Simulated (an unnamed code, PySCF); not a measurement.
Energy difference R1 + R2 → P1, each structure at its B3LYP-D3(BJ)/def2-TZVP stationary point, reached from a drawn start (curvature not checked).
R1, C2H8AlN (SMILES [CH3][Al]([CH3])[NH2]) (charge 0, multiplicity 1):
```tsv
atom	x (Å)	y (Å)	z (Å)
Al	0.1808	-0.0097	-0.0175
N	1.9473	-0.1062	-0.1913
H	2.5595	0.6825	-0.3320
H	2.4860	-0.9580	-0.1635
C	-0.6689	1.7517	-0.1019
H	0.0499	2.5598	-0.2562
H	-1.3991	1.8003	-0.9156
H	-1.2184	1.9706	0.8188
C	-0.8208	-1.6702	0.2487
H	-1.3958	-1.6417	1.1793
H	-1.5452	-1.8287	-0.5563
H	-0.1752	-2.5507	0.2875
```
P1, C2H10AlNO (SMILES N.[CH3][Al]([CH3])[OH]) (charge 0, multiplicity 1, Z-matrix in Å and degrees):
```
Al
O 1 1.7441
H 2 0.9559 1 124.81
C 1 1.9754 2 117.53 3 -75.54
H 4 1.0952 1 112.75 2 -40.93
H 4 1.0952 5 106.34 1 -122.29
H 4 1.0958 5 107.38 6 -113.26
C 1 1.9754 2 117.56 3 74.49
H 8 1.0952 1 112.76 2 40.84
H 8 1.0952 9 106.34 1 122.31
H 8 1.0958 9 107.38 10 113.26
N 1 2.0582 2 90.39 3 179.51
H 12 1.0147 1 115.89 2 178.69
H 12 1.0162 13 108.64 1 -121.95
H 12 1.0162 13 108.65 14 -116.44
```
R2, H2O (SMILES O) (charge 0, multiplicity 1):
```csv
atom,x (Å),y (Å),z (Å)
O,0.0000,0.0000,0.3896
H,0.0000,0.7650,-0.1949
H,0.0000,-0.7650,-0.1949
```

P less R. No zero-point or thermal terms. One arrangement of each flexible species, with no search for the lowest. No counterpoise correction.

Frozen-core correlation throughout.

Codes used: unnamed code (Gaussian orbitals); PySCF for M06-2X and the D3/D4 terms. No computed number here is a measurement.

```csv
level,reaction energy (kJ/mol)
HF/aug-cc-pV(Q+d)Z,-139.9
BLYP-D4/def2-TZVPPD,-136.4
revPBE-D4/def2-TZVPPD,-137.7
B3LYP-D3(BJ)/def2-TZVPPD,-144.5
B3LYP-D4/def2-TZVPPD,-144.0
PBE0/def2-TZVPPD,-140.7
M06-2X/def2-TZVPPD,___
SCS-MP2/aug-cc-pV(T+d)Z,___
CCSD(T)/aug-cc-pV(D+d)Z,___
```

Q: Fill in the missing entries.

A: 
- M06-2X/def2-TZVPPD, reaction energy (kJ/mol): -153.2
- SCS-MP2/aug-cc-pV(T+d)Z, reaction energy (kJ/mol): -148.0
- CCSD(T)/aug-cc-pV(D+d)Z, reaction energy (kJ/mol): -149.4

The unnamed code is a first-principles code.
